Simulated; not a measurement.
Geometry optimisation, DFT PBE-D3(BJ), scalar-relativistic, plane waves, PAW.

input.yaml

```yaml
accuracy: low
crystal:
  lattice:
    - [6.240251, 0.0, 0.0]
    - [0.0, 6.240251, 0.0]
    - [0.0, 0.0, 6.240251]
  atoms:
    - { symbol: O, position: [0.9177954, 0.5027891, 0.0851443] }
    - { symbol: H, position: [0.8598151, 0.6416234, 0.0470098] }
    - { symbol: H, position: [0.9169627, 0.423769, -0.0484448] }
    - { symbol: O, position: [0.4180331, 0.8054621, 1.0582847] }
    - { symbol: H, position: [0.4317812, 0.9073845, 0.9420361] }
    - { symbol: H, position: [0.4309143, 0.6672771, 0.9887872] }
    - { symbol: O, position: [0.9024767, 0.7754864, 0.5506668] }
    - { symbol: H, position: [0.9636514, 0.8991386, 0.4795423] }
    - { symbol: H, position: [0.8362969, 0.6949479, 0.435668] }
    - { symbol: O, position: [0.9318975, -0.0137309, 0.1133871] }
    - { symbol: H, position: [0.8723037, -0.0379098, -0.0278747] }
    - { symbol: H, position: [0.9301042, 0.140687, 0.1289701] }
    - { symbol: O, position: [0.8605895, 0.2373394, 0.6029336] }
    - { symbol: H, position: [0.7822468, 0.3560182, 0.6651323] }
    - { symbol: H, position: [0.7528109, 0.1585991, 0.523721] }
    - { symbol: O, position: [0.326846, 0.6279493, 0.4754547] }
    - { symbol: H, position: [0.292165, 0.7776146, 0.4533537] }
    - { symbol: H, position: [0.2038748, 0.5717722, 0.5516986] }
    - { symbol: O, position: [0.2157462, 0.2287883, 0.2696137] }
    - { symbol: C, position: [0.4249203, 0.2744201, 0.2379945] }
    - { symbol: O, position: [0.5662748, 0.1426251, 0.2180521] }
    - { symbol: H, position: [0.2054619, 0.0720714, 0.2725217] }
    - { symbol: H, position: [0.4465915, 0.4486786, 0.2332333] }
basis:
  ecutwfc: 420.0
kpoints:
  mp_grid: { grid: [1, 1, 1] }
hamiltonian:
  xc: pbe
  dispersion: d3bj
scf:
  occupations: { method: fermi_dirac, width: 0.05 }
  lower_state_search: "off"
relax:
  f_tol: 0.3
  max_steps: 15
  adjacent_minimum: "off"
```

Run as:

```bash
$ dft run input.yaml --threads 1 --pin off --max-ram 3072MiB --backend cpu --events-out ev --progress --plain --runs-dir out
```

Q: Where does it end, and by what steps?

A: It did not converge within its limit. Limits of this set-up: coarse k mesh, low accuracy level. After 14 steps the energy has fallen by 3.043 eV; H22 moved furthest, 1.42 Å.

| step | energy less start (eV) | largest force component (eV/Å) | accepted |
| --- | --- | --- | --- |
| 0 | 0.0000 | 1.056 | yes |
| 1 | -0.4436 | 1.409 | yes |
| 2 | -0.7050 | 1.972 | yes |
| 3 | -1.0563 | 1.359 | yes |
| 4 | -1.3828 | 0.888 | yes |
| 5 | -1.6213 | 1.934 | yes |
| 6 | -1.9533 | 1.548 | yes |
| 7 | -2.2946 | 1.074 | yes |
| 8 | -2.5307 | 1.061 | yes |
| 9 | -2.7060 | 0.830 | yes |
| 10 | -2.8333 | 0.974 | yes |
| 11 | -2.9268 | 0.675 | yes |
| 12 | -2.9464 | 0.918 | yes |
| 13 | -3.0058 | 0.658 | yes |
| 14 | -3.0430 | 0.706 | yes |

```xyz
23
Lattice="6.2403 0.0000 0.0000 0.0000 6.2403 0.0000 0.0000 0.0000 6.2403" Properties=species:S:1:pos:R:3
O 5.241 3.280 1.136
H 4.547 3.793 0.627
H 6.053 3.258 0.602
O 3.108 4.482 6.479
H 2.944 5.388 6.804
H 2.730 4.393 5.562
O 5.998 4.619 3.280
H 5.807 5.574 3.269
H 5.708 4.232 2.402
O 5.939 0.110 0.015
H 5.572 0.369 -0.867
H 5.221 0.356 0.630
O 4.940 1.068 3.809
H 5.291 1.974 3.618
H 4.209 0.950 3.155
O 2.241 3.971 3.986
H 2.790 4.483 3.369
H 1.307 4.225 3.734
O 1.423 1.833 0.736
C 2.508 1.686 1.440
O 3.083 0.616 1.692
H 0.895 0.985 0.445
H 2.865 2.645 1.843
```

The run took 26 s on 1 thread of Arm Neoverse V1, with other jobs on the host, peak memory 0.33 GiB.
